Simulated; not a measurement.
All-electron atom: Ag in [Kr] 4d10 5s1.

Calculated with a radial shooting solver on a logarithmic mesh with Libxc functionals: scalar-relativistic Kohn-Sham, PBE, spin-unpolarised, spherical densities, finite nucleus; Fermi nuclear charge, rms radius 4.5454 fm.

Energy parts (hartree):
| part | energy |
|---|---|
| total | -5315.92520 |
| kinetic | 5522.42558 |
| electron-nucleus | -12849.49611 |
| Hartree | 2160.22647 |
| exchange-correlation | -149.08114 |

Orbitals (lengths in bohr, moments of r in powers of bohr):
orbital  occ.  eigenvalue (hartree)   <1/r>
1s          2             -930.8304   49.43
2s          2             -137.0525   11.23
2p          6             -122.9347   10.85
3s          2             -25.12519   3.944
3p          6             -20.48757   3.757
3d         10             -13.17386   3.530
4s          2              -3.49291   1.512
4p          6              -2.15232   1.356
4d         10              -0.27355  0.9690
5s          1              -0.16187  0.4059

The highest occupied level is 5s at -4.405 eV. For comparison, the ionisation energy in NIST's Atomic Spectra Database is 7.576 eV (measured). In exact Kohn-Sham theory the highest level is minus the ionisation energy, but local and semilocal functionals leave it too shallow, through self-interaction and a potential that decays too fast; potentials with the right tail come closer. The electron density at the nucleus is 1.494e+05 e/bohr^3 (large components only). The density falls to 0.001 e/bohr^3 at r = 4.26 bohr.

Beside tabulated values, note that spin-unpolarised runs miss the spin-polarisation part of the exchange energy of open shells.

The calculation behind this took 0.13 s of wall time on one thread (processor not recorded).
